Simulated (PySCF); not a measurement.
Here is a job for PySCF.
```python
from pyscf import gto, scf, dft

mol = gto.M(
    atom='''
B     0.00000000    0.00000000    0.00000000
H    -0.78935573   -0.82329958   -0.45703408
H     0.16226976   -0.21027872    1.19968171
H    -0.45033333    1.13195784   -0.16017538
H     1.07741931   -0.09837954   -0.58247225
''',
    basis='6-31g*',
    charge=-1,
    verbose=4,
)

mf = dft.RKS(mol)
mf.xc = 'b97-1'
mf.kernel()
```

Task: Predict the Mulliken (on the basis functions themselves) charges in atom order from B97-1/6-31G* (PySCF).

Result: B1 -0.28, H2 -0.18, H3 -0.18, H4 -0.18, H5 -0.18

Task: Give the total energy at the level B97-1/6-31G*.

Result: -27.2242 Eh

Task: What HOMO-LUMO gap does B97-1/6-31G* give?

Result: 12.41 eV
